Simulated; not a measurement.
A nudged elastic band was laid between two geometries of CH4 + H4OSn (11 atoms, charge 0, multiplicity 1).

Level of theory: RKS revPBE-D4/def2-mTZVP.

```json
{
  "movable images": "7",
  "climbing image": "yes",
  "spring": "5.0 eV/Å²",
  "optimiser": "quadratic models (default)",
  "start path": "through a guess of the saddle point",
  "force threshold": "0.05 eV/Å",
  "iteration limit": "60",
  "end points": "relaxed"
}
```

First end point:

```xyz
11
Properties=species:S:1:pos:R:3
Sn -0.760 1.544 0.646
O -0.324 -0.014 1.858
H -1.830 0.863 -0.515
H -1.508 2.785 1.596
H 0.705 2.119 -0.071
H 0.641 -1.481 -0.159
C 0.756 -1.519 -1.250
H -0.065 0.299 2.745
H 1.371 -2.385 -1.527
H 1.246 -0.601 -1.603
H -0.232 -1.610 -1.720
```

Last end point:

```xyz
11
Properties=species:S:1:pos:R:3
Sn -0.603 1.061 -0.476
O 0.638 -0.762 2.023
H -1.224 2.109 -1.719
H -1.916 0.692 0.589
H 0.605 1.955 0.386
H 0.007 -1.115 2.678
C 0.223 -0.723 -1.389
H 1.176 -0.133 2.538
H 0.715 -1.321 -0.613
H 0.956 -0.451 -2.161
H -0.576 -1.314 -1.856
```

(1) Which bonds break or form, and what moves?

(2) Give the energies along the band, and the barrier.

(3) What is the geometry of the highest image?

## Answers

(1) Bonds broken: Sn1–O2, H6–C7. Bonds formed: Sn1–C7, O2–H6. CH4 + H4OSn becomes CH6Sn + H2O.

(2) The forces met the threshold. The highest image is number 5 of 0 to 8, 1.98 eV above the first end and 1.65 eV above the last; the last end lies 0.33 eV above the first. Neighbouring images differ by up to 1.9 eV, so the band resolves the path poorly. A vibrational analysis at the climbing image gives one clearly imaginary mode, 1345i cm⁻¹: a first-order saddle point. The orbitals stay closed-shell, which can raise the energy where a bond breaks towards radicals; this wasn't checked here.

```
image  path coordinate (Å)  energy (eV)  Sn1–O2 (Å)  H6–C7 (Å)  Sn1–C7 (Å)
    0                 0.00         0.00        2.02       1.10        3.91
    1                 1.57         0.00        2.02       1.10        4.30
    2                 3.13         0.01        2.02       1.10        4.41
    3                 4.70         0.00        2.02       1.10        4.16
    4                 6.27         0.08        2.03       1.10        3.50
    5                 7.83         1.98        2.26       1.47        2.59
    6                 9.50         0.57        3.15       2.32        2.20
    7                11.16         0.36        3.42       3.88        2.17
    8                12.82         0.33        3.33       4.09        2.17
```

(3) 
```xyz
11
Properties=species:S:1:pos:R:3:forces:R:3
Sn -0.536 1.174 0.179 0.00 0.01 0.00
O 0.609 -0.188 1.579 -0.02 0.01 0.02
H -0.182 1.686 -1.443 0.00 0.00 0.00
H -2.186 0.775 0.465 0.01 0.00 0.00
H -0.049 2.507 1.194 0.00 -0.01 0.00
H 0.507 -0.750 0.533 0.01 -0.01 0.00
C 0.093 -1.131 -0.829 0.00 -0.01 0.00
H 1.533 0.103 1.726 0.00 0.00 -0.01
H 0.232 -2.180 -0.509 0.00 0.01 0.00
H 0.867 -0.890 -1.569 0.00 0.00 -0.01
H -0.888 -1.107 -1.328 0.00 0.01 0.00
```

Time of the run: 8.3 min on 2 threads of Intel(R) Xeon(R) CPU @ 2.80GHz (Skylake/Cascade Lake), with other jobs on the host, peak memory 0.21 GiB.
